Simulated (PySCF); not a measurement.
PySCF input file for C₂H₄F, SMILES F[CH]C, multiplicity 2, B3LYP/def2-TZVPD. Geometry: B3LYP-D3(BJ)/def2-TZVP. The isomer is the one that the SMILES or the coordinates give; other isomers of the formula were not compared.

```python
import numpy as np
from pyscf import gto, scf, dft, lo
from pyscf.data import radii
from pyscf.prop.polarizability import uks as pol

mol = gto.M(
    atom='''
    C    -1.15201907    0.16797135   -0.30593955
    C     0.30547845    0.37784877   -0.22218412
    F     0.99043957   -0.55175587    0.48413931
    H    -1.59718513    0.92063640   -0.95766286
    H    -1.63669761    0.24286671    0.67852033
    H    -1.38456991   -0.82194033   -0.70736464
    H     0.78374024    1.34931935   -0.20200449
    ''',
    basis='def2-TZVPD',
    charge=0,
    spin=1,
    max_memory=1600,
    verbose=4,
)
mf = dft.UKS(mol, xc='b3lyp').density_fit(auxbasis='def2-universal-jkfit')
mf.grids.level = 3
mf.conv_tol = 1e-10
mf.max_cycle = 100
mf.kernel()
fine, coarse = mf.grids, dft.Grids(mol).set(level=1).build(with_non0tab=True)
for _ in range(3):  # follow internal instabilities
    mf.grids = coarse
    mo, _, stable, _ = mf.stability(return_status=True, nroots=4)
    mf.grids = fine
    if stable:
        break
    mf.kernel(mf.make_rdm1(mo, mf.mo_occ))
mf.analyze()

# [left out here: the lines that compute and print the populations, bond orders and multipoles]
```

It prints:

```
PySCF version 2.14.0

[INPUT] verbose = 4
[INPUT] num. atoms = 7
[INPUT] num. electrons = 25
[INPUT] charge = 0
[INPUT] spin (= nelec alpha-beta = 2S) = 1
[INPUT] symmetry False subgroup None
[INPUT] Mole.unit = angstrom
[INPUT] Symbol           X                Y                Z      unit          X                Y                Z       unit  Magmom
[INPUT]  1 C     -1.152019070000   0.167971350000  -0.305939550000 AA   -2.177000532576   0.317419848273  -0.578141960173 Bohr   0.0
[INPUT]  2 C      0.305478450000   0.377848770000  -0.222184120000 AA    0.577270607457   0.714030691804  -0.419867136027 Bohr   0.0
[INPUT]  3 F      0.990439570000  -0.551755870000   0.484139310000 AA    1.871659530232  -1.042667481921   0.914890702036 Bohr   0.0
[INPUT]  4 H     -1.597185130000   0.920636400000  -0.957662860000 AA   -3.018242465928   1.739750656306  -1.809720525068 Bohr   0.0
[INPUT]  5 H     -1.636697610000   0.242866710000   0.678520330000 AA   -3.092910231630   0.458951566674   1.282217593650 Bohr   0.0
[INPUT]  6 H     -1.384569910000  -0.821940330000  -0.707364640000 AA   -2.616457930214  -1.553242114435  -1.336725439802 Bohr   0.0
[INPUT]  7 H      0.783740240000   1.349319350000  -0.202004490000 AA    1.481054406401   2.549844026076  -0.381733162032 Bohr   0.0

nuclear repulsion = 72.233423158564
number of shells = 60
number of NR pGTOs = 203
number of NR cGTOs = 150
basis = def2-TZVPD
ecp = {}


[settings echo left out]
init E= -178.586683515938
  alpha nocc = 13  HOMO = -0.157736499191792  LUMO = -0.00668867723442047
  beta  nocc = 12  HOMO = -0.403346809930468  LUMO = -0.157736499191795

WARN: HOMO -0.157736499191792 >= LUMO -0.157736499191795

cycle= 1 E= -178.435539072682  delta_E= 0.151  |g|= 0.342  |ddm|= 1.45
  alpha nocc = 13  HOMO = -0.184454181096079  LUMO = 0.0126867984074412
  beta  nocc = 12  HOMO = -0.289838960614983  LUMO = -0.0541783910124849
  HOMO = -0.184454181096  LUMO = -0.0541783910125  gap/eV = 3.54498
cycle= 2 E= -178.38915601557  delta_E= 0.0464  |g|= 0.531  |ddm|= 0.545
  alpha nocc = 13  HOMO = -0.198823565039362  LUMO = 0.00974963414074338
  beta  nocc = 12  HOMO = -0.362033488907748  LUMO = -0.0578016468025631
  HOMO = -0.198823565039  LUMO = -0.0578016468026  gap/eV = 3.83740
cycle= 3 E= -178.475983333179  delta_E= -0.0868  |g|= 0.0647  |ddm|= 0.274
  alpha nocc = 13  HOMO = -0.206407909367137  LUMO = 0.00771065339485943
  beta  nocc = 12  HOMO = -0.365276038444371  LUMO = -0.0606910021077205
  HOMO = -0.206407909367  LUMO = -0.0606910021077  gap/eV = 3.96516
cycle= 4 E= -178.47736522009  delta_E= -0.00138  |g|= 0.0243  |ddm|= 0.0636
  alpha nocc = 13  HOMO = -0.20676739630013  LUMO = 0.00886243943451071
  beta  nocc = 12  HOMO = -0.363997172675461  LUMO = -0.0576167207160871
  HOMO = -0.2067673963  LUMO = -0.0576167207161  gap/eV = 4.05860
cycle= 5 E= -178.477646513008  delta_E= -0.000281  |g|= 0.00395  |ddm|= 0.024
  alpha nocc = 13  HOMO = -0.206853122554143  LUMO = 0.00882687497914772
  beta  nocc = 12  HOMO = -0.363786046275543  LUMO = -0.0565076464158061
  HOMO = -0.206853122554  LUMO = -0.0565076464158  gap/eV = 4.09111
cycle= 6 E= -178.477656201718  delta_E= -9.69e-06  |g|= 0.00105  |ddm|= 0.00647
  alpha nocc = 13  HOMO = -0.20725794594745  LUMO = 0.00882733944109304
  beta  nocc = 12  HOMO = -0.363894701248398  LUMO = -0.0565771874693475
  HOMO = -0.207257945947  LUMO = -0.0565771874693  gap/eV = 4.10023
cycle= 7 E= -178.47765710251  delta_E= -9.01e-07  |g|= 0.000536  |ddm|= 0.00423
  alpha nocc = 13  HOMO = -0.207122383648006  LUMO = 0.00884059319620976
  beta  nocc = 12  HOMO = -0.363770560371428  LUMO = -0.0564001600065147
  HOMO = -0.207122383648  LUMO = -0.0564001600065  gap/eV = 4.10136
cycle= 8 E= -178.477657270086  delta_E= -1.68e-07  |g|= 0.000151  |ddm|= 0.000744
  alpha nocc = 13  HOMO = -0.207165068463382  LUMO = 0.00883882512176325
  beta  nocc = 12  HOMO = -0.363805608911932  LUMO = -0.0564381050234957
  HOMO = -0.207165068463  LUMO = -0.0564381050235  gap/eV = 4.10149
cycle= 9 E= -178.477657284331  delta_E= -1.42e-08  |g|= 4.71e-05  |ddm|= 0.000257
  alpha nocc = 13  HOMO = -0.207156885112067  LUMO = 0.00883892745069083
  beta  nocc = 12  HOMO = -0.363799903504741  LUMO = -0.0564330339139794
  HOMO = -0.207156885112  LUMO = -0.056433033914  gap/eV = 4.10140
cycle= 10 E= -178.477657285887  delta_E= -1.56e-09  |g|= 6.87e-06  |ddm|= 8.3e-05
  alpha nocc = 13  HOMO = -0.207156523330454  LUMO = 0.00883879763147743
  beta  nocc = 12  HOMO = -0.363800973461569  LUMO = -0.0564336697473067
  HOMO = -0.20715652333  LUMO = -0.0564336697473  gap/eV = 4.10138
cycle= 11 E= -178.477657285935  delta_E= -4.81e-11  |g|= 2.2e-06  |ddm|= 2.48e-05
  alpha nocc = 13  HOMO = -0.207156712633186  LUMO = 0.00883883585529606
  beta  nocc = 12  HOMO = -0.363800973439961  LUMO = -0.0564337948132305
  HOMO = -0.207156712633  LUMO = -0.0564337948132  gap/eV = 4.10138
Extra cycle  E= -178.477657285939  delta_E= -3.33e-12  |g|= 1.54e-06  |ddm|= 4.69e-06
 [note: the value printed as the alpha LUMO, 0.00884 hartree, is the second empty beta level; the lowest empty alpha level lies at 0.00773 hartree. The gap is not affected]
[...]
pop of  0 C 5s        0.00016 | 0.00007
pop of  0 C 6s        0.00009 | 0.00006
pop of  0 C 2px       0.50949 | 0.52842
pop of  0 C 2py       0.56572 | 0.57097
pop of  0 C 2pz       0.55703 | 0.57031
pop of  0 C 3px       0.00144 | 0.00129
pop of  0 C 3py       0.00127 | 0.00116
pop of  0 C 3pz       0.00106 | 0.00077
pop of  0 C 4px       0.00038 | 0.00035
pop of  0 C 4py       0.00009 | 0.00008
pop of  0 C 4pz       0.00006 | 0.00002
pop of  0 C 3dxy      0.00041 | 0.00021
pop of  0 C 3dyz      0.00060 | 0.00052
pop of  0 C 3dz^2     0.00047 | 0.00056
pop of  0 C 3dxz      0.00118 | 0.00019
pop of  0 C 3dx2-y2    0.00089 | 0.00081
pop of  0 C 4dxy      0.00036 | 0.00034
pop of  0 C 4dyz      0.00016 | 0.00012
pop of  0 C 4dz^2     0.00012 | 0.00012
pop of  0 C 4dxz      0.00025 | 0.00014
pop of  0 C 4dx2-y2    0.00016 | 0.00012
pop of  0 C 5dxy      0.00016 | 0.00013
pop of  0 C 5dyz      0.00016 | 0.00004
pop of  0 C 5dz^2     0.00019 | 0.00007
pop of  0 C 5dxz      0.00082 | 0.00003
pop of  0 C 5dx2-y2    0.00046 | 0.00016
pop of  0 C 4f-3      0.00013 | 0.00012
pop of  0 C 4f-2      0.00004 | 0.00003
pop of  0 C 4f-1      0.00005 | 0.00005
pop of  0 C 4f+0      0.00022 | 0.00021
pop of  0 C 4f+1      0.00041 | 0.00031
pop of  0 C 4f+2      0.00028 | 0.00026
pop of  0 C 4f+3      0.00029 | 0.00029
pop of  1 C 1s        0.99994 | 0.99995
pop of  1 C 2s        0.55146 | 0.48120
pop of  1 C 3s        0.00318 | 0.00233
pop of  1 C 4s        0.00018 | 0.00015
pop of  1 C 5s        0.00014 | 0.00013
pop of  1 C 6s        0.00011 | 0.00009
pop of  1 C 2px       0.50928 | 0.43122
pop of  1 C 2py       0.49574 | 0.40080
pop of  1 C 2pz       0.80189 | 0.15829
pop of  1 C 3px       0.00297 | 0.00264
pop of  1 C 3py       0.00306 | 0.00279
pop of  1 C 3pz       0.00361 | 0.00110
pop of  1 C 4px       0.00033 | 0.00034
pop of  1 C 4py       0.00031 | 0.00029
pop of  1 C 4pz       0.00014 | 0.00009
pop of  1 C 3dxy      0.00086 | 0.00074
pop of  1 C 3dyz      0.00113 | 0.00087
pop of  1 C 3dz^2     0.00231 | 0.00176
pop of  1 C 3dxz      0.00051 | 0.00057
pop of  1 C 3dx2-y2    0.00194 | 0.00186
pop of  1 C 4dxy      0.00049 | 0.00041
pop of  1 C 4dyz      0.00029 | 0.00005
pop of  1 C 4dz^2     0.00068 | 0.00003
pop of  1 C 4dxz      0.00017 | 0.00013
pop of  1 C 4dx2-y2    0.00015 | 0.00006
pop of  1 C 5dxy      0.00009 | 0.00008
pop of  1 C 5dyz      0.00017 | 0.00003
pop of  1 C 5dz^2     0.00050 | 0.00003
pop of  1 C 5dxz      0.00021 | 0.00006
pop of  1 C 5dx2-y2    0.00018 | 0.00013
pop of  1 C 4f-3      0.00009 | 0.00008
pop of  1 C 4f-2      0.00009 | 0.00009
pop of  1 C 4f-1      0.00018 | 0.00029
pop of  1 C 4f+0      0.00010 | 0.00010
pop of  1 C 4f+1      0.00012 | 0.00020
pop of  1 C 4f+2      0.00008 | 0.00012
pop of  1 C 4f+3      0.00040 | 0.00032
pop of  2 F 1s        0.99998 | 0.99998
pop of  2 F 2s        0.91792 | 0.91607
pop of  2 F 3s        0.00204 | 0.00183
pop of  2 F 4s        0.00032 | 0.00026
pop of  2 F 5s        0.00016 | 0.00006
pop of  2 F 6s        0.00014 | 0.00008
pop of  2 F 2px       0.92828 | 0.92488
pop of  2 F 2py       0.87943 | 0.87689
pop of  2 F 2pz       0.93403 | 0.86555
pop of  2 F 3px       0.00154 | 0.00143
pop of  2 F 3py       0.00130 | 0.00115
pop of  2 F 3pz       0.00090 | 0.00029
pop of  2 F 4px       0.00013 | 0.00012
pop of  2 F 4py       0.00011 | 0.00014
pop of  2 F 4pz       0.00049 | 0.00013
pop of  2 F 5px       0.00018 | 0.00017
pop of  2 F 5py       0.00022 | 0.00021
pop of  2 F 5pz       0.00061 | 0.00017
pop of  2 F 3dxy      0.00098 | 0.00100
pop of  2 F 3dyz      0.00097 | 0.00101
pop of  2 F 3dz^2     0.00043 | 0.00043
pop of  2 F 3dxz      0.00061 | 0.00063
pop of  2 F 3dx2-y2    0.00042 | 0.00043
pop of  2 F 4dxy      0.00020 | 0.00018
pop of  2 F 4dyz      0.00022 | 0.00022
pop of  2 F 4dz^2     0.00012 | 0.00004
pop of  2 F 4dxz      0.00015 | 0.00015
pop of  2 F 4dx2-y2    0.00007 | 0.00005
pop of  2 F 5dxy      0.00008 | 0.00002
pop of  2 F 5dyz      0.00010 | 0.00005
pop of  2 F 5dz^2     0.00029 | 0.00003
pop of  2 F 5dxz      0.00005 | 0.00004
pop of  2 F 5dx2-y2    0.00006 | 0.00005
pop of  2 F 4f-3      0.00002 | 0.00002
pop of  2 F 4f-2      0.00005 | 0.00006
pop of  2 F 4f-1      0.00002 | 0.00002
pop of  2 F 4f+0      0.00002 | 0.00002
pop of  2 F 4f+1      0.00001 | 0.00001
pop of  2 F 4f+2      0.00001 | 0.00002
pop of  2 F 4f+3      0.00003 | 0.00003
pop of  3 H 1s        0.43144 | 0.42995
pop of  3 H 2s        0.00189 | 0.00180
pop of  3 H 3s        0.00124 | 0.00123
pop of  3 H 2px       0.00025 | 0.00019
pop of  3 H 2py       0.00019 | 0.00018
pop of  3 H 2pz       0.00019 | 0.00017
pop of  3 H 3px       0.00036 | 0.00028
pop of  3 H 3py       0.00021 | 0.00017
pop of  3 H 3pz       0.00019 | 0.00014
pop of  4 H 1s        0.46610 | 0.40610
pop of  4 H 2s        0.00208 | 0.00175
pop of  4 H 3s        0.00136 | 0.00122
pop of  4 H 2px       0.00028 | 0.00026
pop of  4 H 2py       0.00009 | 0.00006
pop of  4 H 2pz       0.00034 | 0.00028
pop of  4 H 3px       0.00035 | 0.00034
pop of  4 H 3py       0.00033 | 0.00029
pop of  4 H 3pz       0.00026 | 0.00007
pop of  5 H 1s        0.44253 | 0.42067
pop of  5 H 2s        0.00210 | 0.00195
pop of  5 H 3s        0.00132 | 0.00127
pop of  5 H 2px       0.00025 | 0.00013
pop of  5 H 2py       0.00034 | 0.00033
pop of  5 H 2pz       0.00010 | 0.00009
pop of  5 H 3px       0.00050 | 0.00038
pop of  5 H 3py       0.00023 | 0.00009
pop of  5 H 3pz       0.00025 | 0.00021
pop of  6 H 1s        0.42663 | 0.44795
pop of  6 H 2s        0.00291 | 0.00274
pop of  6 H 3s        0.00160 | 0.00147
pop of  6 H 2px       0.00069 | 0.00038
pop of  6 H 2py       0.00073 | 0.00055
pop of  6 H 2pz       0.00174 | 0.00012
pop of  6 H 3px       0.00040 | 0.00038
pop of  6 H 3py       0.00074 | 0.00037
pop of  6 H 3pz       0.00079 | 0.00016
In total            13.00000 | 12.00000
 [note: PySCF takes these on meta-Lowdin orbitals]
 ** Mulliken atomic charges   ( Nelec_alpha | Nelec_beta ) **
charge of  0C =     -0.34612  (     3.15320      3.19292 )
charge of  1C =      0.12749  (     3.38308      2.48942 )
charge of  2F =     -0.26662  (     4.67270      4.59392 )
charge of  3H =      0.12991  (     0.43596      0.43413 )
charge of  4H =      0.11842  (     0.47120      0.41038 )
charge of  5H =      0.12726  (     0.44762      0.42512 )
charge of  6H =      0.10966  (     0.43623      0.45411 )
Dipole moment(X, Y, Z, Debye): -1.23737,  1.05037, -0.38888
Mulliken charges [-0.7008 -0.0084 -0.2612  0.2581  0.2177  0.2449  0.2498] spin [-0.0762  0.9277  0.063  -0.0025  0.0746  0.0259 -0.0125]
lowdin charges [-0.109  -0.1809 -0.0226  0.0716  0.0773  0.0751  0.0885] spin [0.1025 0.6619 0.1493 0.     0.0343 0.015  0.037 ]
meta_lowdin charges [-0.3461  0.1275 -0.2666  0.1299  0.1184  0.1273  0.1097] spin [-0.0397  0.8937  0.0788  0.0018  0.0608  0.0225 -0.0179]
bond order C1-C2: Mayer 0.843, Wiberg (Lowdin) 1.486
bond order C1-F3: Mayer 0.060, Wiberg (Lowdin) 0.320
bond order C2-F3: Mayer 0.900, Wiberg (Lowdin) 2.143
bond order C1-H4: Mayer 0.956, Wiberg (Lowdin) 0.871
bond order C2-H4: Mayer -0.008, Wiberg (Lowdin) 0.186
bond order C1-H5: Mayer 0.930, Wiberg (Lowdin) 0.863
bond order C2-H5: Mayer 0.053, Wiberg (Lowdin) 0.187
bond order H4-H5: Mayer 0.024, Wiberg (Lowdin) 0.113
bond order C1-H6: Mayer 0.974, Wiberg (Lowdin) 0.869
bond order C2-H6: Mayer -0.000, Wiberg (Lowdin) 0.187
bond order H4-H6: Mayer 0.037, Wiberg (Lowdin) 0.112
bond order H5-H6: Mayer 0.028, Wiberg (Lowdin) 0.112
bond order C1-H7: Mayer 0.003, Wiberg (Lowdin) 0.164
bond order C2-H7: Mayer 0.957, Wiberg (Lowdin) 0.873
bond order F3-H7: Mayer 0.012, Wiberg (Lowdin) 0.186
 [note: Lowdin indices depend strongly on the basis, and this large, diffuse one inflates them for C-C, C-F and non-bonded pairs; C1-C2 and C2-F3 are single bonds]
dipole / D [-1.2374  1.0504 -0.3889] traceless quadrupole (Buckingham) / D A [[-0.188   1.5149 -0.0995]
 [ 1.5149  1.0738  0.4086]
 [-0.0995  0.4086 -0.8858]]
ESP charges [-0.3067 -0.0349 -0.1523  0.1026  0.13    0.1301  0.1312]
Isotropic polarizability 28.8543866667
Polarizability anisotropy 4.99545777068
 [note: both in bohr³. This anisotropy is taken from the diagonal elements alone; the tensor is not diagonal in these axes (yz element -1.18), so the true anisotropy is larger]
```

The run converged.

Cost: about 2.0 core-minutes (a rough figure).
